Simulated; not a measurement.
`[SiH3]O[SiH3]` + `B[SiH2]N` → `B[SiH2]N[SiH3]` + `O[SiH3]` at 700 K and 1 bar (ligand exchange at the Si–O bond).

Gas-phase electronic energies from the program, PBE0-D4/def2-TZVP geometries. CCSD(T)/CBS adds triple-zeta CCSD(T) − MP2 to the extrapolated MP2 energy (def2 sets, frozen cores). One conformer a species, not always the lowest.

| species | CCSD(T)/CBS energy (Eh) | H − E (kJ/mol) | S (J/(mol·K)) |
| --- | --- | --- | --- |
| `[SiH3]O[SiH3]` | -657.01000 | 210.4 | 431.2 |
| `B[SiH2]N` | -372.16627 | 230.4 | 405.1 |
| `B[SiH2]N[SiH3]` | -662.46710 | 295.2 | 505.3 |
| `O[SiH3]` | -366.69042 | 144.6 | 321.7 |

H − E and S are ideal-gas, rigid-rotor, harmonic terms from PBE0-D4/def2-TZVP, for one conformer and one mirror image of each species. 1 Eh = 2625.50 kJ/mol, R = 8.31446 J/(mol·K).

Problem. By hand: ΔE, ΔH, ΔS and ΔG.

Solution. ΔE = (-662.46710) + (-366.69042) − (-657.01000) − (-372.16627) = 0.01875 Eh = 49.2 kJ/mol. Δ(H − E) = 295.2 + 144.6 − 210.4 − 230.4 = -1.0, so ΔH = 48.2 kJ/mol. ΔS = 505.3 + 321.7 − 431.2 − 405.1 = -9.3 J/(mol·K). ΔG = 48.2 − 700 × (-9.3)/1000 = 54.7 kJ/mol.

Problem. By hand: the equilibrium constant, and the temperature at which ΔG would vanish if ΔH and ΔS stayed fixed.

Solution. log₁₀ K = −ΔG/(RT ln 10) = -4.1. ΔH and −TΔS have one sign here, so there is no such temperature.

The number of gas molecules stays the same, so ΔS is small and ΔH decides. A doubt of 5 kJ/mol in ΔE shifts log₁₀ K by 0.4 here. Other conformers and mirror images would add mixing entropy, several J/(mol·K) or more a flexible species. Modes under 60 cm⁻¹, often nearly free rotors, make the harmonic entropy too high. These are equilibria of isolated gas molecules and say nothing of rates. Largest T1 diagnostic: 0.011 (customary marks: 0.02 for closed shells, 0.045 for open ones).

ΔS is within the doubt of such terms, so its sign, and with it that verdict, could turn.

Wall-clock times of runs on species here (6 to 12 atoms): PBE0-D4/def2-TZVP relaxation (4 runs), 6 to 44 s each; PBE0-D4/def2-TZVP vibrational analysis (4 runs), 22 s to 2.2 min each. They ran on 2 to 4 threads of Arm Neoverse V1 or Arm Neoverse V2 (where recorded). Some hosts were shared, so the times are rough. The program was a development build.
